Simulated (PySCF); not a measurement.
29Si chemical shifts

[PySCF: structure optimised with GFN2-xTB; shieldings: GIAO PBE0/pcSseg-1; single conformer; averaged over atoms made equivalent by symmetry, fast rotation or ring inversion; relativity neglected; in vacuum]

Shieldings were converted by a linear fit to measured shifts: 29Si: δ = 279.94 − 0.822σ (rms 8.9 ppm, 72 shifts, 25.8 ppm with the 6 outliers that the fit left out vs TMS, solution or neat liquid). Occasional misses reach two or three times the rms, and more in compound classes unlike the fitted ones.

Task: Give the 29Si shifts of `C=C(C)[Si]([SiH3])([SiH3])[SiH2]Cl`, `C=C(C#C[SiH2]C)CCl`, `O[Si](O)([SiH3])[SiH2][SiH3]`, `CCCC[Si@H](Cl)O[SiH3]`, `O=S(=O)(Cl)c1ccc([SiH3])s1`.

Result: 
```
                                                      compound                            environment  δ (ppm)
[CH2:1]=[C:2]([CH3:3])[Si:4]([SiH3:5])([SiH3:6])[SiH2:7][Cl:8]     Si7: silicon bonded to Cl, Si, 2 H    -30.0
[CH2:1]=[C:2]([CH3:3])[Si:4]([SiH3:5])([SiH3:6])[SiH2:7][Cl:8]         Si4: silicon bonded to C, 3 Si    -70.1
[CH2:1]=[C:2]([CH3:3])[Si:4]([SiH3:5])([SiH3:6])[SiH2:7][Cl:8]  Si5/6: silicon bonded to Si, 3 H (×2)    -96.9
                                            C=C(C#C[SiH2]C)CCl             silicon bonded to 2 C, 2 H    -63.7
                [OH:1][Si:2]([OH:3])([SiH3:4])[SiH2:5][SiH3:6]       Si2: silicon bonded to 2 O, 2 Si     14.2
                [OH:1][Si:2]([OH:3])([SiH3:4])[SiH2:5][SiH3:6]         Si6: silicon bonded to Si, 3 H   -102.9
                [OH:1][Si:2]([OH:3])([SiH3:4])[SiH2:5][SiH3:6]         Si4: silicon bonded to Si, 3 H   -107.9
                [OH:1][Si:2]([OH:3])([SiH3:4])[SiH2:5][SiH3:6]       Si5: silicon bonded to 2 Si, 2 H   -113.8
     [CH3:1][CH2:2][CH2:3][CH2:4][Si@H:5]([Cl:6])[O:7][SiH3:8]     Si5: silicon bonded to C, Cl, O, H    -15.2
     [CH3:1][CH2:2][CH2:3][CH2:4][Si@H:5]([Cl:6])[O:7][SiH3:8]          Si8: silicon bonded to O, 3 H    -42.8
                                    O=S(=O)(Cl)c1ccc([SiH3])s1               silicon bonded to C, 3 H    -70.0
```

Time and hardware: 5 timed runs behind this (PBE0/pcSseg-1 NMR shielding; inputs of 15 to 21 atoms) took 26 to 82 s of wall time each (median 39 s), on one thread of various AMD EPYC, Arm Neoverse and Intel Xeon processors (where recorded). Some hosts were shared, so the times are rough.
